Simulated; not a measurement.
Trial structure: CH3F, start shape: square planar, trans F/H, H/H.

```xyz
5

C     -0.0504     0.0000     0.0000
F      1.2393     0.0000     0.0000
H     -0.0504     1.0376     0.0000
H     -1.0880     0.0000     0.0000
H     -0.0504    -1.0376     0.0000
```
Charge 0, spin multiplicity 1.

Task: Describe the outcome of relaxing it with frozen-core CCSD(T)/def2-TZVP, restricted.

Result: After 9 energy evaluations the energy has fallen by 204.3 kcal/mol and the intended bonds are there, in a shape that is tetrahedral. The end point (C3v): minimum.

Final distances C1–F2 1.385 Å, C1–H3 1.092 Å, C1–H4 1.092 Å, C1–H5 1.092 Å; angles at C1 109, 109, 109, 110, 110, 110°.

The run left the plane of its flat start without a push: numerical noise or an electronic solution of lower symmetry broke it. Bonds are judged by distance (1.2 times the sum of covalent radii, 1.32 for bridging hydrogen, 1.5 where pieces are held stiffly; atoms across a flat four-ring of two O, N, S or halogen bridges, and doubly bridged s-block atoms, are not joined).
